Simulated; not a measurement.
Caution: the restricted solution is unstable towards spin-unrestricted or complex orbitals, so a lower solution exists and this singlet may not be the ground state.  By single points with B3LYP-D3(BJ)/def2-SVP this is an excited spin state. Its broken-symmetry solution at this geometry lies 0.65 eV above the relaxed state of multiplicity 3.

B3LYP has the VWN-RPA correlation part, as in Gaussian. 

**Fe phthalocyanine, multiplicity 1 (charge 0, multiplicity 1)**

Calculation: B3LYP-D3(BJ)/def2-SVP // PBE-D3(BJ)/def2-SVP.

```
Property                                                                Result
---------------------------------------------------------------  -------------
HOMO                                                                  -5.16 eV
dipole moment                                                           0.00 D
LUMO                                                                  -3.42 eV
HOMO–LUMO gap                                                          1.74 eV
fall of the energy when the singlet is solved spin-unrestricted       0.987 eV
<S²> of the broken-symmetry singlet                                       1.03
charge on the central atom (Mulliken)                                   0.82 e
total energy                                                     -2929.7533 Ha
```

```xyz
57

Fe     0.0000     0.0000     0.0002
N      1.9270    -0.0004     0.0009
N      2.4010     2.3830     0.0010
C      2.7633     1.1147     0.0012
C      2.7626    -1.1158     0.0011
C      4.1670     0.7038     0.0014
C      4.1666    -0.7058     0.0017
C      5.3627     1.4326     0.0015
C      5.3624    -1.4345     0.0021
C      6.5661     0.7053     0.0020
C      6.5659    -0.7072     0.0027
H      5.3462     2.5321     0.0021
H      5.3468    -2.5340     0.0017
H      7.5263     1.2432     0.0026
H      7.5258    -1.2454     0.0023
N      0.0003     1.9083     0.0000
N     -2.4001     2.3838    -0.0010
C     -1.1255     2.7450    -0.0006
C      1.1263     2.7447     0.0005
C     -0.7103     4.1273    -0.0004
C      0.7113     4.1271     0.0001
C     -1.4385     5.3334    -0.0008
C      1.4407     5.3326     0.0003
C     -0.7110     6.5247    -0.0002
C      0.7142     6.5244     0.0001
H     -2.5377     5.3180    -0.0014
H      2.5399     5.3151     0.0013
H     -1.2432     7.4881    -0.0008
H      1.2468     7.4875     0.0004
N     -1.9270     0.0004    -0.0005
N     -2.4009    -2.3830    -0.0004
C     -2.7633    -1.1147    -0.0005
C     -2.7626     1.1158    -0.0010
C     -4.1669    -0.7038    -0.0011
C     -4.1666     0.7058    -0.0014
C     -5.3627    -1.4326    -0.0013
C     -5.3624     1.4345    -0.0021
C     -6.5661    -0.7053    -0.0018
C     -6.5658     0.7072    -0.0023
H     -5.3462    -2.5321    -0.0011
H     -5.3468     2.5340    -0.0023
H     -7.5262    -1.2432    -0.0022
H     -7.5258     1.2454    -0.0027
N     -0.0003    -1.9083     0.0003
N      2.4001    -2.3838     0.0009
C      1.1255    -2.7450     0.0005
C     -1.1263    -2.7447    -0.0001
C      0.7103    -4.1273     0.0002
C     -0.7113    -4.1271    -0.0002
C      1.4385    -5.3334     0.0001
C     -1.4406    -5.3326    -0.0007
C      0.7110    -6.5247    -0.0001
C     -0.7142    -6.5244    -0.0006
H      2.5378    -5.3180     0.0003
H     -2.5399    -5.3151    -0.0008
H      1.2432    -7.4881    -0.0005
H     -1.2468    -7.4875    -0.0011
```
Charge 0, spin multiplicity 1.
